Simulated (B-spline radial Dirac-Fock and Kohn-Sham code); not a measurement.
## Total conversion coefficients of Lr against transition energy

The computed values come from a radial finite-basis atomic code: a Dirac-Hartree-Slater potential of the neutral atom with a Latter tail (no hole, which puts coefficients of high multipoles low close above an edge), finite nucleus with surface currents. Subshells within 1 keV of threshold and pair formation are left out.

| energy (keV) | E2 | E4 | E5 | M2 | M3 | M5 |
| --- | --- | --- | --- | --- | --- | --- |
| 11.4 | 378000 | 8.43e+10 | 2.06e+13 | 1.69e+06 | 1.66e+09 | 2.14e+14 |
| 15.1 | 93900 | 7.92e+09 | 1.40e+12 | 427000 | 2.45e+08 | 1.27e+13 |
| 20 | 23500 | 7.77e+08 | 9.93e+10 | 109000 | 3.68e+07 | 7.99e+11 |
| 23.6 | 22200 | 2.12e+08 | 2.13e+10 | 89200 | 3.22e+07 | 1.76e+11 |
| 24.1 | 20000 | 1.80e+08 | 1.75e+10 | 80500 | 2.80e+07 | 1.45e+11 |
| 25.4 | 15400 | 1.19e+08 | 1.08e+10 | 62300 | 1.97e+07 | 8.99e+10 |
| 32.5 | 7550 | 1.95e+07 | 1.15e+09 | 34700 | 4.05e+06 | 9.85e+09 |
| 50 | 937 | 984000 | 2.85e+07 | 4680 | 255000 | 2.39e+08 |
| 56.2 | 535 | 452000 | 1.10e+07 | 2740 | 123000 | 8.96e+07 |
| 57.8 | 468 | 375000 | 8.79e+06 | 2420 | 103000 | 7.09e+07 |
| 58.7 | 434 | 339000 | 7.77e+06 | 2250 | 93500 | 6.24e+07 |
| 80.4 | 98.0 | 44100 | 687000 | 554 | 13800 | 4.79e+06 |
| 100 | 35.5 | 11100 | 138000 | 215 | 3820 | 850000 |
| 157 | 4.72 | 704 | 5930 | 69.4 | 336 | 27800 |
| 172 | 3.22 | 409 | 3210 | 50.4 | 219 | 14300 |
| 189 | 2.19 | 236 | 1720 | 36.3 | 143 | 7300 |
| 200 | 1.75 | 170 | 1190 | 29.8 | 111 | 4910 |
| 352 | 0.241 | 7.88 | 36.3 | 4.57 | 11.3 | 133 |
| 422 | 0.143 | 3.27 | 13.1 | 2.59 | 5.85 | 48.6 |
| 500 | 0.0923 | 1.53 | 5.39 | 1.54 | 3.23 | 20.4 |
| 574 | 0.0665 | 0.862 | 2.74 | 1.02 | 2.03 | 10.6 |
| 660 | 0.0487 | 0.504 | 1.44 | 0.681 | 1.29 | 5.63 |
| 783 | 0.0341 | 0.277 | 0.701 | 0.419 | 0.751 | 2.74 |
| 833 | 0.0301 | 0.226 | 0.549 | 0.353 | 0.621 | 2.14 |
| 1000 | 0.0210 | 0.129 | 0.280 | 0.214 | 0.360 | 1.06 |
| 1280 | 0.0132 | 0.0655 | 0.126 | 0.111 | 0.178 | 0.446 |
| 1680 | 0.00800 | 0.0335 | 0.0579 | 0.0547 | 0.0851 | 0.186 |
| 2000 | 0.00581 | 0.0225 | 0.0369 | 0.0351 | 0.0539 | 0.111 |
| 2210 | 0.00483 | 0.0180 | 0.0288 | 0.0273 | 0.0418 | 0.0831 |

Question: How fast do they fall between 1680 and 2210 keV?

Answer: As powers of the energy: E2 E^-1.84, E4 E^-2.27, E5 E^-2.54, M2 E^-2.54, M3 E^-2.59, M5 E^-2.94. Within one type (E or M) the higher multipoles fall faster.
